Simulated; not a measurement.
Reactions of `NC[SiH2][AlH2]`.

Computed with an electronic-structure code on PBE0-D4/def2-TZVP structures; ΔE is electronic, products minus reactants. CBS: MP2 limit from def2 TZ/QZ plus the TZ coupled-cluster correction, frozen cores. This one scheme is used for every species. DFT in def2-TZVPP. B3LYP here is the variant with VWN-RPA as its local correlation; programs differ in this. Elements past krypton have def2 core potentials. For Ge, Sn outer-core shells are correlated without core-valence functions, which leaves a few kJ/mol of doubt a bond. Scalar relativity is left out up to krypton. One conformer a species, not always the lowest. Close contacts that the SMILES don't draw, and that count in the energies: H···Al 1.82 Å in `[AlH2][SiH2][O][AlH][SiH3]`; H···Al 1.96 Å in `[AlH2][SiH2][CH2][SnH3]`.

| reaction | CCSD/CBS(def2) (kcal/mol) | B3LYP-D4 (kcal/mol) | PBE-D4 (kcal/mol) | MP2/CBS(def2) (kcal/mol) |
| --- | --- | --- | --- | --- |
| `NC[SiH2][AlH2]` + `BCO[SiH3]` → `BCO[SiH2][AlH2]` + `NC[SiH3]` | 2.8 | 2.2 | 2.1 | 3.0 |
| `NC[SiH2][AlH2]` + `[OH][AlH2]` → `[AlH2][O][SiH2][AlH2]` + CH₃NH₂ | -27.5 | -27.6 | -23.0 | -26.6 |
| `NC[SiH2][AlH2]` + `NCN` → `NCC(N)N` + `[AlH2][SiH3]` | -1.4 | -0.6 | -0.3 | -1.3 |
| `NC[SiH2][AlH2]` + `N=C=CO` → `N=C=C[O][AlH2]` + `NC[SiH3]` | -35.3 | -35.9 | -29.8 | -37.4 |
| `NC[SiH2][AlH2]` + `[OH][AlH][SiH3]` → `[AlH2][SiH2][O][AlH][SiH3]` + CH₃NH₂ | -37.7 | -37.3 | -40.9 | -40.1 |
| `NC[SiH2][AlH2]` + H₂S → `[AlH2][SiH2]S` + CH₃NH₂ | -17.7 | -17.4 | -17.2 | -18.5 |
| `NC[SiH2][AlH2]` + `BC` → `CBCN` + `[AlH2][SiH3]` | -6.0 | -6.1 | -6.6 | -5.2 |
| `NC[SiH2][AlH2]` + PH₃ → `NC[SiH2]P` + `[AlH3]` | -4.7 | -4.9 | -3.4 | -7.0 |
| `NC[SiH2][AlH2]` + `[SnH4]` → `[AlH2][SiH2][CH2][SnH3]` + NH₃ | -26.1 | -22.7 | -24.9 | -30.2 |
| `NC[SiH2][AlH2]` + `N[SiH2][GeH3]` → `[AlH2][NH][SiH2][GeH3]` + `NC[SiH3]` | -27.1 | -27.1 | -22.7 | -29.2 |

(1) Give the CCSD(T)/CBS values in the same order. (An estimate is asked.)

Largest T1 diagnostic: 0.015, for `N=C=C[O][AlH2]`.

Answers

(1) The program gave: 2.7, -26.5, -1.6, -34.9, -39.4, -17.5, -5.8, -4.9, -27.6, -27.1 kcal/mol.

Wall times of runs on species here (3 to 14 atoms): PBE-D4/def2-TZVPP single point (26 runs), 0.2 to 4.7 s each; PBE0-D4/def2-TZVPP single point (26 runs), 0.25 to 7 s each; B3LYP-D4/def2-TZVPP single point (26 runs), 0.25 to 11 s each; PBE0-D4/def2-TZVP relaxation (26 runs), 0.6 to 87 s each; CCSD(T)/def2-TZVPP single point (26 runs), 0.3 s to 15 min each; PBE0-D4/def2-TZVP vibrational analysis (21 runs), 2.9 s to 5 min each. They ran on 2 to 4 threads of various AMD EPYC, Arm Neoverse and Intel Xeon processors (where recorded). Some hosts were shared with other jobs. The program was a development build.
